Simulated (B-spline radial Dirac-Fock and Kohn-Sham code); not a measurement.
**Magnetic form factor of the 6d shell of Am**

System: atomic americium, configuration 1s2 2s2 2p6 3s2 3p6 3d10 4s2 4p6 4d10 4f14 5s2 5p6 5d10 5f6 6s2 6p6 6d1 7s2 (an excited configuration).

Input file task.json (cfg lists n, l and occupation; rrms is the nuclear radius in fm):

```json
{"items": [{
  "Z": 95,
  "q": 0,
  "cfg": [[1, 0, 2], [2, 0, 2], [2, 1, 6], [3, 0, 2], [3, 1, 6], [3, 2, 10], [4, 0, 2], [4, 1, 6], [4, 2, 10], [4, 3, 14], [5, 0, 2], [5, 1, 6], [5, 2, 10], [5, 3, 6], [6, 0, 2], [6, 1, 6], [6, 2, 1], [7, 0, 2]],
  "A": 243,
  "rrms": 5.9048,
  "do": ["scatter"],
  "s": [0.0, 0.04, 0.05, 0.06, 0.08, 0.1, 0.13, 0.16, 0.2, 0.25, 0.32, 0.41, 0.51, 0.65, 0.82, 1.04, 1.31, 1.66, 2.1, 2.65, 3.35, 4.24, 5.36],
  "pz": [0, 0.1, 0.2, 0.3, 0.4, 0.5, 0.6, 0.8, 1.0, 1.2, 1.4, 1.6, 1.8, 2.0, 2.5, 3.0, 4.0, 5.0, 7.0, 10.0, 15.0, 20.0, 30.0, 40.0, 60.0, 100.0],
  "hv_scatter": [2000, 5000, 8047.8, 10000, 20000, 30000, 500000, 1000000]
}]}
```

Command: `python xray_run.py task.json out`

Level of theory: relativistic Hartree-Fock (Dirac-Fock) wave functions, averaged over the configuration; a radial B-spline solver. ⟨j_K⟩ is the integral of the 6d radial density with the spherical Bessel function j_K(4πsr), s = sin θ/λ.

| s (Å⁻¹) | ⟨j0⟩ | ⟨j2⟩ | ⟨j4⟩ |
| --- | --- | --- | --- |
| 0 | 1.0000 | 0.0000 | 0.0000 |
| 0.04 | 0.8714 | 0.0497 | 0.0013 |
| 0.05 | 0.8076 | 0.0729 | 0.0029 |
| 0.06 | 0.7367 | 0.0974 | 0.0056 |
| 0.08 | 0.5859 | 0.1444 | 0.0143 |
| 0.1 | 0.4392 | 0.1817 | 0.0274 |
| 0.13 | 0.2538 | 0.2109 | 0.0515 |
| 0.16 | 0.1220 | 0.2102 | 0.0750 |
| 0.2 | 0.0205 | 0.1795 | 0.0971 |
| 0.25 | -0.0268 | 0.1242 | 0.1059 |
| 0.32 | -0.0259 | 0.0568 | 0.0927 |
| 0.41 | -0.0012 | 0.0094 | 0.0595 |
| 0.51 | 0.0132 | -0.0051 | 0.0272 |
| 0.65 | 0.0113 | -0.0004 | 0.0038 |
| 0.82 | 0.0019 | 0.0065 | -0.0014 |
| 1.04 | -0.0018 | 0.0055 | 0.0025 |
| 1.31 | 0.0007 | 0.0008 | 0.0042 |

Radial moments of the shell: ⟨r²⟩ = 11.82, ⟨r⁴⟩ = 276.2, ⟨r⁶⟩ = 11570 in powers of bohr.

Values without a named source are computed, but for edge energies of neutral atoms, which are taken from tables.
